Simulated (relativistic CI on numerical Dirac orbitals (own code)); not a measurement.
**Calculated levels, Bh XXXIX**

Calculated at this level of theory: Dirac-Coulomb-Breit CI, separate exchange-only KLI orbitals for each configuration, a model potential for QED, unscaled Slater integrals (own radial code, finite nucleus).

CI space (outside the closed core [Kr] 4d10 4f14): 5s²5p⁶5d, 5s²5p⁶5f, 5s²5p⁵5d², 5s²5p⁶5g, 5s²5p⁵5d5f, 5s²5p⁶6s, 5s5p⁶5d², 5s²5p⁶6p, 5s²5p⁵5d5g, 5s5p⁶5d5f, 5s²5p⁶6d, 5s²5p⁵5d6s, 5p⁶5d³, 5p⁵5d⁴, 5p⁵5d³5f. Double excitations out of closed p, d and f shells are left out; levels of such configurations are missing from the list, as are those of other unlisted configurations, and high levels can miss mixing partners. These lack a partner that the ground configuration has and come out too high: 5s²5p⁵5d5g, 5s²5p⁵5d6s.

The lowest level is 5s²5p⁶5d ²D3/2, with 100 % of that term; Hund's rules for 5s²5p⁶5d give ²D with J = 3/2, in agreement.

```csv
No.,Configuration,Term,J,E (eV),%,Next component (%),jj configuration (%)
1,5s²5p⁶5d,²D,3/2,0.000,100,,5d3/2 (100)
2,5s²5p⁶5d,²D,5/2,31.411,100,,5d5/2 (100)
3,5p⁵5d²(3F),⁴D°,3/2,146.779,38,25 ⁴F°,5p3/2^3 5d3/2^2 (99)
4,5p⁵5d²(3F),⁴D°,1/2,147.963,82,16 ²P°,5p3/2^3 5d3/2^2 (94)
5,5p⁵5d²(3F),⁴F°,5/2,149.867,34,24 ²D°,5p3/2^3 5d3/2^2 (97)
6,5p⁵5d²(3F),²G°,7/2,151.017,34,29 ⁴G°,5p3/2^3 5d3/2^2 (99)
7,5p⁵5d²(1S),²P°,3/2,157.520,32,22 ⁴P°,5p3/2^3 5d3/2^2 (97)
8,5p⁵5d²(3F),⁴D°,5/2,175.767,47,24 ⁴P°,5p3/2^3 5d3/2 5d5/2 (99)
9,5p⁵5d²(3F),⁴G°,9/2,178.385,69,19 ²G°,5p3/2^3 5d3/2 5d5/2 (100)
10,5p⁵5d²(3F),⁴F°,7/2,178.994,40,35 ⁴D°,5p3/2^3 5d3/2 5d5/2 (97)
11,5p⁵5d²(3F),⁴D°,3/2,180.730,45,34 ²D°,5p3/2^3 5d3/2 5d5/2 (97)
12,5p⁵5d²(3P),⁴P°,5/2,180.986,36,36 ²F°,5p3/2^3 5d3/2 5d5/2 (98)
13,5p⁵5d²(1G),²H°,11/2,181.949,71,29 ⁴G°,5p3/2^3 5d3/2 5d5/2 (99)
14,5p⁵5d²(3F),²G°,7/2,182.631,45,31 ²F°,5p3/2^3 5d3/2 5d5/2 (99)
15,5p⁵5d²(3P),²S°,1/2,184.237,34,30 ⁴P°,5p3/2^3 5d3/2 5d5/2 (99)
16,5p⁵5d²(1G),²F°,7/2,186.316,33,30 ²G°,5p3/2^3 5d3/2 5d5/2 (98)
17,5p⁵5d²(3P),⁴D°,5/2,186.724,45,41 ²D°,5p3/2^3 5d3/2 5d5/2 (99)
18,5p⁵5d²(3P),⁴S°,3/2,187.731,36,30 ²D°,5p3/2^3 5d3/2 5d5/2 (98)
19,5p⁵5d²(1G),²G°,9/2,188.538,64,20 ²H°,5p3/2^3 5d3/2 5d5/2 (99)
20,5p⁵5d²(1G),²F°,5/2,195.299,68,19 5s²5p⁶5f ²F°,5p3/2^3 5d3/2 5d5/2 (76)
21,5p⁵5d²(3F),²D°,3/2,199.778,44,26 ⁴F°,5p3/2^3 5d3/2 5d5/2 (96)
22,5p⁵5d²(3P),²P°,1/2,204.828,75,18 ⁴D°,5p3/2^3 5d3/2 5d5/2 (92)
23,5p⁵5d²(3F),⁴G°,11/2,209.646,71,29 ²H°,5p3/2^3 5d5/2^2 (99)
24,5p⁵5d²(1D),²D°,5/2,211.855,53,19 ⁴P°,5p3/2^3 5d5/2^2 (100)
25,5p⁵5d²(1D),²F°,7/2,212.234,45,35 ⁴D°,5p3/2^3 5d5/2^2 (87)
26,5p⁵5d²(3F),⁴F°,9/2,213.642,49,43 ²G°,5p3/2^3 5d5/2^2 (99)
27,5p⁵5d²(1D),²P°,1/2,216.901,58,28 ²S°,5p3/2^3 5d5/2^2 (98)
28,5p⁵5d²(3F),²F°,7/2,221.342,41,28 ⁴D°,5p3/2^3 5d5/2^2 (83)
29,5p⁵5d²(1S),²P°,3/2,224.648,58,22 ²D°,5p3/2^3 5d5/2^2 (99)
30,5s²5p⁶5f,²F°,5/2,231.077,58,23 5s²5p⁵5d² ²D°,5f5/2 (58)
31,5p⁵5d²(3P),²P°,3/2,234.008,54,16 ²D°,5p3/2^3 5d5/2^2 (95)
32,5p⁵5d²(3F),²D°,5/2,237.462,38,22 5s²5p⁶5f ²F°,5p3/2^3 5d5/2^2 (74)
33,5s²5p⁶5f,²F°,7/2,240.106,70,11 5s²5p⁵5d² ²F°,5f7/2 (70)
34,5s²5p⁶6s,²S,1/2,291.173,100,,6s (100)
35,5p⁵5d²(3F),⁴G°,5/2,337.600,48,40 ²F°,5p1/2 5p3/2^4 5d3/2^2 (99)
36,5s²5p⁶6p,²P°,1/2,340.124,96,2 5s²5p⁵5d² ²P°,6p1/2 (96)
37,5p⁵5d²(1S),²P°,1/2,351.980,51,33 ⁴D°,5p1/2 5p3/2^4 5d3/2^2 (95)
38,5p⁵5d²(3F),²D°,3/2,355.372,55,26 ⁴F°,5p1/2 5p3/2^4 5d3/2^2 (97)
39,5s²5p⁵5d5f,⁴G,5/2,361.480,88,9 ²F,5p3/2^3 5d3/2 5f5/2 (98)
40,5p⁵5d²(3F),⁴G°,7/2,366.082,49,23 ²G°,5p1/2 5p3/2^4 5d3/2 5d5/2 (100)
41,5s²5p⁵5d²,²D°,5/2,366.799,26,21 ⁴F°,5p1/2 5p3/2^4 5d3/2 5d5/2 (99)
42,5s²5p⁵5d5f,⁴G,7/2,367.386,48,30 ⁴H,5p3/2^3 5d3/2 5f5/2 (89)
43,5s²5p⁵5d5f,²I,11/2,368.190,45,34 ⁴I,5p3/2^3 5d3/2 5f5/2 (100)
44,5p⁵5d²(3P),⁴D°,3/2,368.301,42,26 ²D°,5p1/2 5p3/2^4 5d3/2 5d5/2 (99)
45,5p⁵5d²(3P),⁴P°,1/2,368.832,47,28 ⁴D°,5p1/2 5p3/2^4 5d3/2 5d5/2 (100)
```

Energies count from the lowest computed level; ° marks odd parity. Percentages are summed over parent terms; the parents shown are those of the largest component, closed shells are left out there. Filled j subshells are mostly left out of the jj labels.

The mean weight of the leading LS term, summed over parents, in these 45 levels is 55 %, and that of the leading jj configuration (from the same eigenvectors) 95 %, so jj coupling describes them better and the LS labels are nominal.

At this charge energies of transitions that change n are usually good to better than 1 %, and those within a shell (Δn = 0) to a few per cent.

LS names give the leading component of a level, which can be under half, so a name can repeat, a term be missing and a line seem to break the LS rules.

Time and hardware: the run behind this took 3 s of wall time on one thread of Arm Neoverse N1. The host was shared with other jobs.
